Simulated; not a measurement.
Question: All-electron atom: Pu60+ in [Ar] 3d10 4s2 4p4. Method: Dirac Kohn-Sham, exchange-only PBE, spin-unpolarised, spherical densities, finite nucleus; open shells fill j = l - 1/2 first; Fermi nuclear charge, rms radius 5.8948 fm; computed with a radial shooting solver on a logarithmic mesh with Libxc functionals. Some entries of the table are withheld. Estimate them.

orbital  occ.  eigenvalue (hartree)  <1/r> (bohr^-1)
1s1/2       2             -4610.242            127.3
2s1/2       2             -973.7256            32.39
2p1/2       2                   (1)            32.38
2p3/2       4                   (2)            23.40
3s1/2       2             -338.7614              (3)
3p1/2       2             -326.2074              (4)
3p3/2       4             -288.4329              (5)
3d3/2       4             -269.0640              (6)
3d5/2       6             -261.3706              (7)
4s1/2       2                   (8)            5.748
4p1/2       2             -158.3709              (9)
4p3/2       2             -145.3953             (10)

Answer: 
(1) 2p1/2 eigenvalue (hartree): -945.6421
(2) 2p3/2 eigenvalue (hartree): -788.6116
(3) 3s1/2 <1/r> (bohr^-1): 11.97
(4) 3p1/2 <1/r> (bohr^-1): 11.88
(5) 3p3/2 <1/r> (bohr^-1): 9.506
(6) 3d3/2 <1/r> (bohr^-1): 9.382
(7) 3d5/2 <1/r> (bohr^-1): 8.915
(8) 4s1/2 eigenvalue (hartree): -163.9631
(9) 4p1/2 <1/r> (bohr^-1): 5.674
(10) 4p3/2 <1/r> (bohr^-1): 4.843

Time and hardware: the run behind this took 0.11 s of wall time on one thread (processor not recorded).
